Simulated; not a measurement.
`C[S][Zn][Br]` + H–F → `C[S][Zn][F]` + HBr at 298.15 K and 1 bar (ligand exchange at a Zn–Br bond).

Gas-phase electronic energies from the program, PBE0-D4/def2-TZVP geometries. CBS: MP2 limit from def2 TZ/QZ plus the TZ coupled-cluster correction, frozen cores. This one scheme is used for every species. For Br outer-core shells are correlated without core-valence functions, which leaves a few kJ/mol of doubt a bond. Scalar relativity is left out up to krypton. Each species was taken in one conformer, which may not be the lowest.

```
       species  CCSD(T)/CBS energy (Eh)  H − E (kJ/mol)  S (J/(mol·K))
`C[S][Zn][Br]`              -4789.42259           124.6          361.0
           H–F               -100.39570            33.5          173.6
 `C[S][Zn][F]`              -2315.86770           126.2          337.1
           HBr              -2573.91920            24.6          198.6
```

H − E and S are ideal-gas, rigid-rotor, harmonic terms from PBE0-D4/def2-TZVP, for one conformer and one mirror image of each species. 1 Eh = 2625.50 kJ/mol, R = 8.31446 J/(mol·K).

Task: By hand: ΔE, ΔH, ΔS and ΔG.

Result: ΔE = (-2315.86770) + (-2573.91920) − (-4789.42259) − (-100.39570) = 0.03139 Eh = 82.4 kJ/mol. Δ(H − E) = 126.2 + 24.6 − 124.6 − 33.5 = -7.3, so ΔH = 75.1 kJ/mol. ΔS = 337.1 + 198.6 − 361.0 − 173.6 = 1.1 J/(mol·K). ΔG = 75.1 − 298.15 × (1.1)/1000 = 74.8 kJ/mol.

Task: By hand: the equilibrium constant, and the temperature at which ΔG would vanish if ΔH and ΔS stayed fixed.

Result: log₁₀ K = −ΔG/(RT ln 10) = -13.1. ΔG = 0 at ΔH/ΔS = 68273 K, far beyond where these terms or the molecules hold.

The number of gas molecules stays the same, so ΔS is small and ΔH decides. A doubt of 5 kJ/mol in ΔE shifts log₁₀ K by 0.9 here. Other conformers and mirror images would add mixing entropy, several J/(mol·K) or more a flexible species. These are equilibria of isolated gas molecules and say nothing of rates. Largest T1 diagnostic: 0.015 (customary marks: 0.02 for closed shells, 0.045 for open ones).

Wall times of runs on species here (2 to 7 atoms): PBE0-D4/def2-TZVP relaxation (4 runs), 0.76 to 31 s each; PBE0-D4/def2-TZVP vibrational analysis (4 runs), 1.2 to 73 s each. They ran on 2 to 4 threads of various AMD EPYC, Arm Neoverse and Intel Xeon processors (where recorded). Some hosts were shared with other jobs. The program was a development build.
